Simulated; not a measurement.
All-electron atom: Tl XIV in [Kr] 4d10 4f14 5s1 5p6 5d1 (not the ground configuration).

Calculated with a radial shooting solver on a logarithmic mesh with Libxc functionals: scalar-relativistic Kohn-Sham, PBE, spin-polarised, spherical densities, finite nucleus; open shells are filled with parallel spins first (spin-orbit coupling, left out, can overturn this in heavy ions); Fermi nuclear charge, rms radius 5.4759 fm.

Energy parts (eV):
| part | energy |
|---|---|
| total | -549281.30 |
| kinetic | 618435.20 |
| electron-nucleus | -1352306.04 |
| Hartree | 194628.26 |
| exchange-correlation | -10038.72 |

Orbitals (lengths in bohr, moments of r in powers of bohr; <r^-3> diverges for s and p1/2):
\begin{tabular}{lrrrrr}
orbital & occ. & eigenvalue (eV) & <r^2> & <1/r> & <r^-3> \\ \hline
1s up & 1 & -85838.15 & 0.0003690 & 99.38 & - \\
1s down & 1 & -85837.91 & 0.0003690 & 99.38 & - \\
2s up & 1 & -15495.64 & 0.005605 & 23.33 & - \\
2s down & 1 & -15495.33 & 0.005605 & 23.33 & - \\
2p up & 3 & -13368.78 & 0.004754 & 20.59 & 28140 \\
2p down & 3 & -13368.50 & 0.004754 & 20.59 & 28140 \\
3s up & 1 & -3890.364 & 0.03606 & 8.653 & - \\
3s down & 1 & -3890.148 & 0.03606 & 8.653 & - \\
3p up & 3 & -3277.792 & 0.03725 & 7.853 & 6503 \\
3p down & 3 & -3277.567 & 0.03724 & 7.853 & 6503 \\
3d up & 5 & -2642.362 & 0.03084 & 7.378 & 796.3 \\
3d down & 5 & -2642.091 & 0.03084 & 7.378 & 796.3 \\
4s up & 1 & -1061.445 & 0.1726 & 3.725 & - \\
4s down & 1 & -1061.024 & 0.1725 & 3.725 & - \\
4p up & 3 & -860.1856 & 0.1972 & 3.357 & 1594 \\
4p down & 3 & -859.7389 & 0.1970 & 3.357 & 1594 \\
4d up & 5 & -623.9530 & 0.2209 & 3.020 & 172.5 \\
4d down & 5 & -623.3999 & 0.2205 & 3.022 & 172.7 \\
5s up & 1 & -366.4814 & 0.7748 & 1.638 & - \\
5s down & 0 & -363.8008 & 0.7736 & 1.642 & - \\
4f up & 7 & -362.0207 & 0.2501 & 2.638 & 35.02 \\
4f down & 7 & -361.3005 & 0.2486 & 2.643 & 35.15 \\
5p up & 3 & -305.4361 & 0.9438 & 1.457 & 356.0 \\
5p down & 3 & -302.6419 & 0.9449 & 1.458 & 356.6 \\
5d up & 1 & -230.9150 & 1.251 & 1.243 & 34.03 \\
5d down & 0 & -228.2600 & 1.259 & 1.238 & 33.78 \\
\end{tabular}

The highest occupied level is 5d up at -230.91 eV. The configuration is held as typed, so some empty levels lie below it. The density falls to 0.001 e/bohr^3 at r = 2.12 bohr. Spin moment in Bohr magnetons: 2. The spin density at the nucleus is 2235 e/bohr^3 (1s 7, 2s 0, 3s 1, 4s 2, 5s 2226). Summed over all electrons, <r^2> = 15.56 bohr^2, which gives a Langevin (diamagnetic) susceptibility term of -12.3 x 10^-6 cm^3/mol.

Cost: the run behind this took 0.47 s on one thread (processor not recorded).
